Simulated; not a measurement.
The gradient vanishes at this geometry of FHOSi2.

```xyz
5

Si     2.1954    -0.9156    -1.0197
F      0.4352     1.4325     0.7392
O     -1.1699    -0.5370    -0.0543
Si     0.3804     0.0247    -0.0697
H     -1.8410    -0.0046     0.4045
```
Charge 0, spin multiplicity 1.

### Question
Minimum or saddle, according to PBE/def2-TZVP, restricted?

### Answer
First-order saddle, 175i cm⁻¹. Vibrational wavenumbers (cm⁻¹): 175i, 108, 192, 251, 450, 716, 850, 914, 3734. The lowest imaginary mode moves mainly H5. Stepping along it and relaxing lowers the energy by 0.26 kcal/mol: the bonds are kept (that point against this one: another conformation, F–Si–O–H torsions 50° against 0°), and the point group is then C1 (minimum). Another start of this set ends 42.1 kcal/mol lower than the final point (bonds 1 F–Si, 2 H–Si, 2 O–Si, 1 Si–Si; C1).
